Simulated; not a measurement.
`[SH][Zn][Cl]` + dimethylamine → `C[N](C)[Zn][Cl]` + H₂S at 298.15 K and 1 bar (ligand exchange at a Zn–S bond).

Program: an electronic-structure code. Geometries: PBE0-D4/def2-TZVP. ΔE: electronic, gas phase. CBS: MP2 limit from def2 TZ/QZ plus the TZ coupled-cluster correction, frozen cores. This one scheme is used for every species. Scalar relativity is left out up to krypton. One conformer a species, not always the lowest.

| species | CCSD(T)/CBS energy (Eh) | H − E (kJ/mol) | S (J/(mol·K)) |
| --- | --- | --- | --- |
| `[SH][Zn][Cl]` | -2636.62673 | 42.0 | 306.5 |
| `CNC` | -135.00321 | 256.9 | 271.4 |
| `C[N](C)[Zn][Cl]` | -2372.62212 | 238.9 | 367.4 |
| H₂S | -398.97279 | 49.9 | 205.7 |

H − E and S are ideal-gas, rigid-rotor, harmonic terms from PBE0-D4/def2-TZVP, for one conformer and one mirror image of each species. 1 Eh = 2625.50 kJ/mol, R = 8.31446 J/(mol·K).

Question: By hand: ΔE, ΔH, ΔS and ΔG.

Answer: ΔE = (-2372.62212) + (-398.97279) − (-2636.62673) − (-135.00321) = 0.03503 Eh = 92.0 kJ/mol. Δ(H − E) = 238.9 + 49.9 − 42.0 − 256.9 = -10.1, so ΔH = 81.9 kJ/mol. ΔS = 367.4 + 205.7 − 306.5 − 271.4 = -4.8 J/(mol·K). ΔG = 81.9 − 298.15 × (-4.8)/1000 = 83.3 kJ/mol.

Question: By hand: the equilibrium constant, and the temperature at which ΔG would vanish if ΔH and ΔS stayed fixed.

Answer: log₁₀ K = −ΔG/(RT ln 10) = -14.6. ΔH and −TΔS have one sign here, so there is no such temperature. One of them is within its doubt of zero, so this could turn.

The number of gas molecules stays the same, so ΔS is small and ΔH decides. A doubt of 5 kJ/mol in ΔE shifts log₁₀ K by 0.9 here. Other conformers and mirror images would add mixing entropy, several J/(mol·K) or more a flexible species. Modes under 60 cm⁻¹, often nearly free rotors, make the harmonic entropy too high. These are equilibria of isolated gas molecules and say nothing of rates. Largest T1 diagnostic: 0.014 (customary marks: 0.02 for closed shells, 0.045 for open ones).

Wall times of runs on species here (3 to 11 atoms): PBE0-D4/def2-TZVP relaxation (4 runs), 0.6 to 30 s each; PBE0-D4/def2-TZVP vibrational analysis (4 runs), 2.9 s to 1.9 min each. They ran on 2 to 8 threads of Arm Neoverse V2 (where recorded). Some hosts were shared with other jobs. The program was a development build.
